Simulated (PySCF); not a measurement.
Choosing a molecule for a target property.

All species are isolated and taken at one optimised geometry, non-relativistic unless stated. Electronic properties by PySCF.

The conformers computed, where there is a choice (atom-mapped SMILES and torsion angles):
- `[CH3:1][C@@H:2]1[CH2:3][P@H+:4]1[CH:5]1[CH2:6][CH2:7][CH2:8]1`: C3–P4–C5–C6 177°
- `[CH3:1][C:2]#[C:3][PH2+:4][C:5]([CH3:6])([CH3:7])[CH3:8]`: C3–P4–C5–C6 -60°
- `[CH3:1][CH:2]([CH3:3])[O:4][C@H:5]1[O:6][CH2:7][C:8]1=[O:9]`: C1–C2–O4–C5 -74°, C2–O4–C5–O6 83°
- `[F:1][C:2]([F:3])([F:4])[O:5][c:6]1[cH:7][cH:8][c:9]([SH:10])[s:11]1`: F1–C2–O5–C6 180°, C2–O5–C6–C7 0°, H–S10–C9–C8 180°

The conformers of `C[P@+]12CC[C@H](CC1)C2`, `COC(=O)OCOCF` and `O=C=N[SiH]1CC=CC1` aren't listed.

**Question.** Wanted: HOMO–LUMO gap above 9.7 eV (PBE0/pcSseg-1) and HOMO energy below -7.5 eV (PBE0/pcSseg-1), at GFN2-xTB geometries. Which candidate meets both?
A. `C[C@@H]1C[P@H+]1C1CCC1`
B. `C[P@+]12CC[C@H](CC1)C2`
C. `COC(=O)OCOCF`
D. `[SiH]1(CC=CC1)N=C=O`
E. `FC(F)(Oc1ccc(S)s1)F`
F. `C([PH2+]C(C)(C)C)#CC`
G. `CC(C)O[C@H]1OCC1=O`

**Answer.** C. Computed values:
```
               species  HOMO–LUMO gap  HOMO energy
   FC(F)(Oc1ccc(S)s1)F        5.53 eV     -6.39 eV
    CC(C)O[C@H]1OCC1=O        6.44 eV     -7.63 eV
  C([PH2+]C(C)(C)C)#CC        7.45 eV    -12.56 eV
C[C@@H]1C[P@H+]1C1CCC1        7.71 eV    -12.83 eV
   [SiH]1(CC=CC1)N=C=O        7.83 eV     -7.35 eV
C[P@+]12CC[C@H](CC1)C2        9.56 eV    -13.12 eV
          COC(=O)OCOCF        9.77 eV     -8.82 eV
```

Time and hardware: 7 timed runs behind this (PBE0/pcSseg-1 NMR shielding; inputs of 14 to 22 atoms) needed 23 s to 1.8 min of wall time each (median 40 s), on one thread of Arm Neoverse V1 or Intel Xeon Platinum 8259CL (where recorded). Some hosts were shared with other jobs, which can slow a run.
